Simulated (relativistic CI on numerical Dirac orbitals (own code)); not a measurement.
**Electric-dipole lines of Rg XLI**

These numbers are calculated, not measured: Dirac-Coulomb-Breit CI, separate exchange-only KLI orbitals for each configuration, model QED (radiative potential, 1s self-energy scaled to tabulated hydrogen-like ionisation energies up to Z = 110 and extrapolated), unscaled Slater integrals (own radial code, finite nucleus).

CI space (outside the closed core [Kr] 4d10 4f14): 5s²5p⁶5d³, 5s²5p⁶5d²5f, 5s²5p⁵5d⁴, 5s²5p⁶5d²5g, 5s²5p⁶5d²6s, 5s²5p⁵5d³5f, 5s5p⁶5d⁴, 5s²5p⁶5d5f6s, 5s²5p⁶5d²6p, 5s²5p⁵5d³5g, 5s5p⁶5d³5f, 5s²5p⁶5d5f5g, 5s²5p⁶5d6s6p, 5s²5p⁶5d²6d, 5s5p⁶5d³5g, 5s²5p⁶5d²7s, 5s²5p⁶5d²6g, 5s5p⁶5d³6s, 5s²5p⁶5d²7d, 5s²5p⁶5d²8s, 5s²5p⁶5d²8d, 5s²5p⁶5d5f², 5s²5p⁶5f³, 5s²5p⁶5f²5g, 5s²5p⁶5f²6s, 5s²5p⁵5d5f³, 5s²5p⁶5d6s², 5s²5p⁶5f6s², 5s²5p⁶5g6s², 5s²5p⁵5d5f6s², 5s²5p⁶5d6p², 5s²5p⁶5f6p², 5s²5p⁶5g6p², 5s²5p⁶6s6p², 5s²5p⁵5d5f6p². Double excitations out of closed p, d and f shells are left out; levels of such configurations are missing from the list, as are those of other unlisted configurations, and high levels can miss mixing partners. These lack a partner that the ground configuration has and come out too high: 5s²5p⁶5d²6p, 5s²5p⁵5d³5g, 5s5p⁶5d³5f, 5s²5p⁶5d²6d, 5s5p⁶5d³5g.

| λ vac (Å) | Lower | Upper | A (s⁻¹) | E lower (10³ cm⁻¹) | E upper (10³ cm⁻¹) |
| --- | --- | --- | --- | --- | --- |
| 29.564 | 5s²5p⁶5d³ ²D3/2 [1] | 5s²5p⁵5d⁴ ⁴D°1/2 [262] | 1.39e+13 | 0.0 | 3382.5 |
| 30.096 | 5s²5p⁶5d³ ²G7/2 [5] | 5s²5p⁵5d⁴ ²G°7/2 [338] | 3.91e+12 | 312.9 | 3635.6 |
| 30.135 | 5s²5p⁶5d³ ²H9/2 [4] | 5s²5p⁵5d⁴ ²H°9/2 [335] | 6.05e+12 | 312.0 | 3630.5 |
| 32.894 | 5s²5p⁶5d³ ²D3/2 [1] | 5s²5p⁶5d²6p ²D°3/2 [230] | 4.24e+12 | 0.0 | 3040.1 |
| 45.810 | 5s²5p⁶5d³ ²D3/2 [1] | 5s²5p⁶5d²5f ²F°5/2 [96] | 5.76e+12 | 0.0 | 2182.9 |
| 46.054 | 5s²5p⁶5d³ ⁴F5/2 [2] | 5s²5p⁶5d²5f ⁴G°7/2 [159] | 2.98e+12 | 283.6 | 2455.0 |
| 46.094 | 5s²5p⁶5d³ ²G7/2 [5] | 5s²5p⁵5d⁴ ²G°9/2 [169] | 1.37e+12 | 312.9 | 2482.4 |
| 46.175 | 5s²5p⁶5d³ ²H9/2 [4] | 5s²5p⁶5d²5f ²H°11/2 [167] | 5.39e+12 | 312.0 | 2477.7 |
| 46.222 | 5s²5p⁶5d³ ⁴F5/2 [2] | 5s²5p⁶5d²5f ⁴D°5/2 [156] | 1.78e+12 | 283.6 | 2447.1 |
| 46.315 | 5s²5p⁶5d³ ⁴P3/2 [3] | 5s²5p⁶5d²5f ⁴F°3/2 [160] | 3.46e+12 | 297.8 | 2457.0 |
| 46.354 | 5s²5p⁶5d³ ²G7/2 [5] | 5s²5p⁶5d²5f ²H°9/2 [165] | 2.48e+12 | 312.9 | 2470.2 |
| 46.685 | 5s²5p⁶5d³ ²G7/2 [5] | 5s²5p⁶5d²5f ⁴G°7/2 [159] | 2.49e+12 | 312.9 | 2455.0 |
| 46.919 | 5s²5p⁶5d³ ²D3/2 [1] | 5s²5p⁶5d²5f ⁴D°3/2 [88] | 2.16e+12 | 0.0 | 2131.3 |
| 47.180 | 5s²5p⁶5d³ ⁴F7/2 [8] | 5s²5p⁶5d²5f ²F°7/2 [200] | 2.14e+12 | 591.8 | 2711.3 |
| 47.272 | 5s²5p⁶5d³ ⁴F7/2 [8] | 5s²5p⁶5d²5f ⁴G°9/2 [199] | 2.57e+12 | 591.8 | 2707.2 |
| 47.395 | 5s²5p⁶5d³ ⁴F9/2 [9] | 5s²5p⁶5d²5f ⁴G°11/2 [201] | 3.19e+12 | 606.3 | 2716.2 |
| 47.395 | 5s²5p⁶5d³ ²H11/2 [13] | 5s²5p⁶5d²5f ²I°13/2 [207] | 4.70e+12 | 631.6 | 2741.5 |
| 47.599 | 5s²5p⁶5d³ ²D5/2 [7] | 5s²5p⁶5d²5f ²D°5/2 [168] | 2.63e+12 | 377.4 | 2478.3 |
| 47.599 | 5s²5p⁶5d³ ⁴F9/2 [9] | 5s²5p⁶5d²5f ⁴G°9/2 [199] | 2.15e+12 | 606.3 | 2707.2 |
| 47.676 | 5s²5p⁶5d³ ²D5/2 [15] | 5s²5p⁶5d²5f ²G°7/2 [209] | 3.18e+12 | 654.0 | 2751.5 |
| 47.709 | 5s²5p⁶5d³ ²F7/2 [14] | 5s²5p⁶5d²5f ²G°9/2 [208] | 4.10e+12 | 653.7 | 2749.7 |
| 47.943 | 5s²5p⁶5d³ ²D3/2 [16] | 5s²5p⁶5d²5f ²F°5/2 [212] | 3.76e+12 | 711.5 | 2797.3 |
| 47.970 | 5s²5p⁶5d³ ²H11/2 [13] | 5s²5p⁶5d²5f ⁴G°11/2 [201] | 1.59e+12 | 631.6 | 2716.2 |
| 48.721 | 5s²5p⁶5d³ ²H9/2 [4] | 5s²5p⁶5d²5f ²G°9/2 [140] | 2.19e+12 | 312.0 | 2364.5 |
| 52.176 | 5s²5p⁶5d³ ²G9/2 [17] | 5s²5p⁶5d²5f ²H°11/2 [214] | 3.20e+12 | 914.8 | 2831.4 |
| 52.502 | 5s²5p⁶5d³ ²D5/2 [19] | 5s²5p⁶5d²5f ²F°7/2 [221] | 3.19e+12 | 978.9 | 2883.6 |
| 52.729 | 5s²5p⁶5d³ ²G9/2 [17] | 5s²5p⁶5d²5f ²G°9/2 [213] | 3.01e+12 | 914.8 | 2811.3 |
| 53.265 | 5s²5p⁶5d³ ²G9/2 [17] | 5s²5p⁵5d⁴ ²F°7/2 [211] | 2.74e+12 | 914.8 | 2792.2 |
| 53.760 | 5s²5p⁶5d³ ²H11/2 [13] | 5s²5p⁶5d²5f ²H°11/2 [172] | 1.49e+12 | 631.6 | 2491.7 |
| 54.611 | 5s²5p⁶5d³ ²H9/2 [4] | 5s²5p⁵5d⁴ ²F°7/2 [91] | 1.15e+12 | 312.0 | 2143.2 |

Terms are leading LS components. Brackets give the number of a level in order of energy, since labels repeat. The list gives strong lines, with weight on those to low levels, without lines whose two gauges differ by over a factor of 2.5, among the lowest 400 of 8920 levels, so that lines to higher ones, which can be the strongest, are missing. Levels whose partners in the same complex of configurations lie outside the list can be far off, and so can their lines. Rates are taken at the computed energies, electric ones in the length gauge.

At this charge energies of transitions that change n are usually good to better than 1 %, and those within a shell (Δn = 0) to a few per cent. Terms inside the open d or f shell come out 10 to 20 % too wide with unscaled integrals.

LS names give the leading component of a level, which can be under half, so a name can repeat, a term be missing and a line seem to break the LS rules.

Run time: the run behind this took 15 s of wall time on one thread of Arm Neoverse V1. The host was shared, so the time is rough.
